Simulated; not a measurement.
The numbers below are computed, except where a source is named.
All-electron atom: Am+ in [Rn] 5f7 6d1 (not the ground configuration).

Level of theory: scalar-relativistic Kohn-Sham, SCAN, spin-polarised, spherical densities, finite nucleus; open shells are filled with parallel spins first (spin-orbit coupling, left out, can overturn this in heavy ions); meta-GGA in the generalised Kohn-Sham scheme; Fermi nuclear charge, rms radius 5.9048 fm (a radial shooting solver on a logarithmic mesh with Libxc functionals).

Energy parts (hartree):
total: -30370.5927
kinetic: 36165.0272
electron-nucleus: -77275.9032
Hartree: 11242.2937
exchange-correlation: -502.0104

Orbitals (lengths in bohr, moments of r in powers of bohr; r(max) is where P^2 peaks; r(90%) holds 90 % of the orbital's charge):
1s up: occ. 1; eigenvalue (hartree) -4613.406; r(90%) 0.0242; <1/r> 130.0; r(max) 0.007661
1s down: occ. 1; eigenvalue (hartree) -4613.406; r(90%) 0.0242; <1/r> 130.0; r(max) 0.007661
2s up: occ. 1; eigenvalue (hartree) -874.8563; r(90%) 0.0854; <1/r> 30.69; r(max) 0.04592
2s down: occ. 1; eigenvalue (hartree) -874.8542; r(90%) 0.0854; <1/r> 30.69; r(max) 0.04592
2p up: occ. 3; eigenvalue (hartree) -718.7284; r(90%) 0.0840; <1/r> 25.17; r(max) 0.03961
2p down: occ. 3; eigenvalue (hartree) -718.7266; r(90%) 0.0840; <1/r> 25.17; r(max) 0.03961
3s up: occ. 1; eigenvalue (hartree) -223.8909; r(90%) 0.207; <1/r> 11.29; r(max) 0.1302
3s down: occ. 1; eigenvalue (hartree) -223.8670; r(90%) 0.207; <1/r> 11.29; r(max) 0.1302
3p up: occ. 3; eigenvalue (hartree) -180.7166; r(90%) 0.218; <1/r> 9.744; r(max) 0.1337
3p down: occ. 3; eigenvalue (hartree) -180.6893; r(90%) 0.218; <1/r> 9.745; r(max) 0.1337
3d up: occ. 5; eigenvalue (hartree) -144.8894; r(90%) 0.206; <1/r> 8.996; r(max) 0.1097
3d down: occ. 5; eigenvalue (hartree) -144.8650; r(90%) 0.206; <1/r> 8.996; r(max) 0.1097
4s up: occ. 1; eigenvalue (hartree) -58.52869; r(90%) 0.434; <1/r> 4.931; r(max) 0.2896
4s down: occ. 1; eigenvalue (hartree) -58.50840; r(90%) 0.434; <1/r> 4.929; r(max) 0.2896
4p up: occ. 3; eigenvalue (hartree) -44.39235; r(90%) 0.474; <1/r> 4.310; r(max) 0.3107
4p down: occ. 3; eigenvalue (hartree) -44.37398; r(90%) 0.474; <1/r> 4.309; r(max) 0.3108
4d up: occ. 5; eigenvalue (hartree) -30.70985; r(90%) 0.503; <1/r> 3.890; r(max) 0.3136
4d down: occ. 5; eigenvalue (hartree) -30.68740; r(90%) 0.503; <1/r> 3.890; r(max) 0.3136
4f up: occ. 7; eigenvalue (hartree) -16.49712; r(90%) 0.515; <1/r> 3.547; r(max) 0.2711
4f down: occ. 7; eigenvalue (hartree) -16.46178; r(90%) 0.515; <1/r> 3.547; r(max) 0.2713
5s up: occ. 1; eigenvalue (hartree) -13.31788; r(90%) 0.884; <1/r> 2.237; r(max) 0.5974
5s down: occ. 1; eigenvalue (hartree) -13.23266; r(90%) 0.883; <1/r> 2.243; r(max) 0.5969
5p up: occ. 3; eigenvalue (hartree) -8.90331; r(90%) 1.00; <1/r> 1.926; r(max) 0.6659
5p down: occ. 3; eigenvalue (hartree) -8.79205; r(90%) 1.00; <1/r> 1.932; r(max) 0.6637
5d up: occ. 5; eigenvalue (hartree) -4.36922; r(90%) 1.20; <1/r> 1.610; r(max) 0.7468
5d down: occ. 5; eigenvalue (hartree) -4.22701; r(90%) 1.20; <1/r> 1.615; r(max) 0.7434
5f up: occ. 7; eigenvalue (hartree) -0.32357; r(90%) 2.20; <1/r> 1.017; r(max) 0.9611
6s up: occ. 1; eigenvalue (hartree) -2.07788; r(90%) 1.99; <1/r> 0.9455; r(max) 1.268
6s down: occ. 1; eigenvalue (hartree) -1.99853; r(90%) 2.02; <1/r> 0.9347; r(max) 1.270
6p up: occ. 3; eigenvalue (hartree) -1.06929; r(90%) 2.55; <1/r> 0.7326; r(max) 1.529
6p down: occ. 3; eigenvalue (hartree) -0.98443; r(90%) 2.56; <1/r> 0.7307; r(max) 1.535
6d up: occ. 1; eigenvalue (hartree) -0.24255; r(90%) 4.68; <1/r> 0.4261; r(max) 2.265

The highest occupied level is 6d up at -6.600 eV. Spin moment in Bohr magnetons: 8. The density falls to 0.001 e/bohr^3 at r = 4.20 bohr. Summed over all electrons, <r^2> = 68.14 bohr^2, which gives a Langevin (diamagnetic) susceptibility term of -54 x 10^-6 cm^3/mol. The spin density at the nucleus is -18.65 e/bohr^3 (1s 0.13, 2s -4.36, 3s -22.10, 4s 20.35, 5s -58.18, 6s 45.51). The electron density at the nucleus is 8.748e+06 e/bohr^3 (large components only).

Empty levels of this run are not shown, since the potential may be unsettled where no density lies.

The run behind this needed 0.32 s (wall time) on one thread (processor not recorded).
